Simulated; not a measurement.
Task: Predict a relaxed structure of trans-[Mn(NH3)2(acac)2]2+ (C10H20MnN2O4²⁺), charge 2, quartet, at r2SCAN-D4/def2-SVP.

Result: 
```xyz
37

C     1.4393   -0.0041    2.4963
C     1.6885    0.7453    3.7561
C     1.9947   -1.2710    2.2564
C     1.8694   -1.9368    1.0270
C     2.5708   -3.2165    0.7423
C    -1.4362    0.0060   -2.4971
C    -1.6880   -0.7456   -3.7550
C    -1.9902    1.2735   -2.2583
C    -1.8679    1.9379   -1.0275
C    -2.5705    3.2172   -0.7438
Mn    0.0000   -0.0001    0.0002
N     1.4048    1.0814   -1.0101
N    -1.4050   -1.0818    1.0099
O     0.6829    0.6053    1.6329
O     1.1461   -1.4759    0.0503
O    -0.6825   -0.6046   -1.6320
O    -1.1471    1.4764   -0.0496
H     1.0134    1.6033   -1.8028
H     2.1358    0.4636   -1.3816
H     1.8523    1.7629   -0.3863
H    -1.0162   -1.5945    1.8098
H    -1.8431   -1.7713    0.3882
H    -2.1429   -0.4661    1.3709
H     2.3617    0.2049    4.4319
H     2.1113    1.7357    3.5190
H     0.7280    0.9388    4.2636
H     2.6206   -1.7193    3.0294
H     3.1857   -3.5474    1.5874
H     3.2009   -3.0993   -0.1551
H     1.8290   -3.9943    0.4931
H    -2.3197   -0.1834   -4.4526
H    -0.7269   -0.9953   -4.2349
H    -2.1674   -1.7098   -3.5156
H    -2.6130    1.7235   -3.0329
H    -3.1755    3.5536   -1.5940
H    -1.8312    3.9926   -0.4805
H    -3.2120    3.0952    0.1450
```
Point group C2h (tolerance 0.1 Å). The metal has 6 neighbours: N 2.04 Å, N 2.04 Å, O 1.87 Å, O 1.87 Å, O 1.87 Å, O 1.87 Å. This is one stationary point.

Another isomer (quartet) lies 0.07 eV lower at PBE0-D4/def2-TZVP; other spin states weren't run for this one.

Time and hardware: the r2SCAN-D4/def2-SVP relaxation behind this (37 atoms in its input) needed 83 s of wall time on one NVIDIA H100 GPU, with 2 threads of AMD EPYC 7R13. The command was `dft run in.yaml --threads 2 --pin off --events-out ev --progress --plain --max-ram 32768MiB --backend cuda --devices 0, --max-vram 18GiB`. The host and GPU were shared with other jobs. The program was a development build.
